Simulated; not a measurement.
`C=C(Cl)[SiH2][SiH3]` + `[AlH2][CH2][InH2]` → `C=C(Cl)[SiH2][AlH2]` + `[SiH3][CH2][InH2]`  (redistribution)

Program: an electronic-structure code. Geometries: PBE0-D4/def2-TZVP. ΔE: electronic, gas phase. CBS: MP2 limit from def2 TZ/QZ plus the TZ coupled-cluster correction, frozen cores. Functionals use def2-TZVPP. def2 core potentials past Kr. For In outer-core shells are correlated without core-valence functions, which leaves a few kJ/mol of doubt a bond. One conformer a species, not always the lowest. Close contacts that the SMILES don't draw, and that count in the energies: Al···Cl 2.59 Å in `C=C(Cl)[SiH2][AlH2]`.

```json
{"level": "B2PLYP", "ΔE (kcal/mol)": "1.1"}
{"level": "MP2/def2-TZVPP", "ΔE (kcal/mol)": "0.2"}
```

Task: What does CCSD(T)/CBS give? (Best estimate.)

Result: The calculation gave: -0.1 kcal/mol. The listed levels differ from it by 1.2, 0.3 kcal/mol.

Largest T1 diagnostic among the species: 0.013.

The D4 term adds −0.8 kcal/mol with B3LYP and −0.3 kcal/mol with PBE0; it sums over pairs of atoms, weighted by their polarisabilities, and B3LYP, whose exchange is more repulsive, gets the larger term. In def2-TZVPP, CCSD(T) changes the Hartree–Fock value by −2.6 kcal/mol (the triples alone add −0.5 kcal/mol) and MP2 changes it by −2.3 kcal/mol.

B3LYP here is the variant with VWN-RPA as its local correlation; programs differ in this.

CCSD(T)/CBS has its own doubt, a few kJ/mol and more with outer-core shells, so smaller differences from it don't rank the levels.

Wall times of runs on species here (9 to 12 atoms): PBE0-D4/def2-TZVPP single point (4 runs), 1.7 to 4.9 s each on 2 to 4 threads; PBE0-D4/def2-TZVP vibrational analysis (2 runs), 1.8 to 3.3 min each on 2 threads. They ran on various AMD EPYC and Arm Neoverse processors. The hosts were shared, so the times are rough. The program was a development build.
